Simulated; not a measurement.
Species: sum formula Ga$_{2}$H$_{4}$Cl$_{2}$, charge 0, multiplicity 1. 
Coordinates optimised at B3LYP-D3(BJ)/def2-TZVP:
SMILES: [Cl][GaH2].[Cl][GaH2]
```xyz
8

Ga     1.6909    -0.0060     0.0038
Ga    -1.6909     0.0060    -0.0038
Cl     0.0060     1.6875     0.0019
H      2.2956    -0.0098     1.4327
H      2.3020    -0.0066    -1.4224
Cl    -0.0060    -1.6875    -0.0019
H     -2.3020     0.0066     1.4224
H     -2.2956     0.0098    -1.4327
```

Property: atomisation energy (electronic, to ground-state atoms), in eV. Cores are frozen in the correlated levels unless marked. UHF or UKS for open shells. No spin-orbit coupling. The frozen core is the preceding noble-gas configuration, with the filled d and f shells of earlier blocks. Non-relativistic. The coupled-cluster limit lacks core correlation, which all-electron functionals hold. CBS(X,Y): correlation extrapolated as X^-3; Hartree-Fock from the larger set. The bracket is a focal-point correction in the basis named.

```tsv
level	program	atomisation energy (eV)
B3LYP-D4/def2-TZVPD	unnamed code + dftd4	20.10
HSE06/def2-TZVPD	unnamed code	20.10
CAM-B3LYP-D3(BJ)/def2-TZVPD	unnamed code + dftd3	20.30
wB97X/def2-TZVPD	unnamed code	20.55
SCS-MP2/def2-SVPD	unnamed code	19.59
```

### Question
Estimate the value at RI-MP2/CBS(def2-TZVPPD,def2-QZVPPD)+[CCSD(T)-MP2]/def2-TZVPPD as computed with an electronic-structure code.

### Answer
20.66 eV
